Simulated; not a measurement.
Reactions of `C[N](C)[Au]`.

Computed with an electronic-structure code on PBE0-D4/def2-TZVP structures; ΔE is electronic, products minus reactants. CCSD(T)/CBS adds triple-zeta CCSD(T) − MP2 to the extrapolated MP2 energy (def2 sets, frozen cores). This one scheme is used for every species, atoms too. DFT in def2-TZVPP. No spin–orbit coupling; open shells (•) take unrestricted orbitals. Spin–orbit coupling would lower the free atoms: a little for C. def2 core potentials past Kr. Bonds to Au, Br, Zr are less sure, by a few kJ/mol each and by 10 to 20 or more in all where they break to atoms, as the def2 sets lack core-valence functions. Scalar relativity is left out up to krypton. One conformer a species, not always the lowest.

```
                                                                         reaction  CCSD/CBS(def2) (kcal/mol)  B2PLYP (kcal/mol)  CCSD(T)/CBS(def2) (kcal/mol)
                                           `C[N](C)[Au]` → Au• + 2 C• + 6 H• + N•                      796.0              801.2                         811.9
                                     `C[N](C)[Au]` + H₂ → `[AuH]` + dimethylamine                      -28.2              -24.9                         -24.6
                                 `C[N](C)[Au]` + H₂S → `[SH][Au]` + dimethylamine                      -29.2              -26.7                         -26.7
                                 `C[N](C)[Au]` + H₂O → `[OH][Au]` + dimethylamine                        8.5                8.3                          10.7
                               `C[N](C)[Au]` + CH₃OH → `C[O][Au]` + dimethylamine                        8.6                8.0                          10.1
                                                   `C[N](C)[Au]` → Au• + `C[N]C`•                       37.5               36.8                          44.5
                `C[N](C)[Au]` + `[SH][AlH][SH]` → `[SH][Au]` + `C[N](C)[AlH][SH]`                      -22.7              -20.4                         -20.5
                               `C[N](C)[Au]` + CH₃SH → `C[S][Au]` + dimethylamine                      -28.5              -26.3                         -26.5
                                 `C[N](C)[Au]` + HBr → `[Br][Au]` + dimethylamine                      -33.9              -30.4                         -30.0
`C[N](C)[Au]` + `[F][Zr]([F])([F])[Cl]` → `[Cl][Au]` + `C[N](C)[Zr]([F])([F])[F]`                       -3.8                0.0                          -0.8
```

Largest T1 diagnostic: 0.033, for `C[O][Au]`, so its coupled-cluster energy is less sure.

Wall times of runs on species here (2 to 13 atoms): PBE0-D4/def2-TZVPP single point (20 runs), 0.05 to 16 s each on 2 to 4 threads, plus one NVIDIA H100 GPU for 2 of the runs; PBE0-D4/def2-TZVP relaxation (20 runs), 0.15 to 32 s each on 2 to 4 threads, plus one NVIDIA H100 GPU for 2 of the runs; CCSD(T)/def2-TZVPP single point (20 runs), 0.1 s to 3.6 min each on 2 to 4 threads, plus one NVIDIA H100 GPU for 2 of the runs; PBE0-D4/def2-TZVP vibrational analysis (19 runs), 0.15 s to 3 min each on 2 to 4 threads, plus one NVIDIA H100 GPU for one of the runs. They ran on various AMD EPYC, Arm Neoverse and Intel Xeon processors (where recorded). Some hosts and some GPUs were shared with other jobs. The program was a development build.
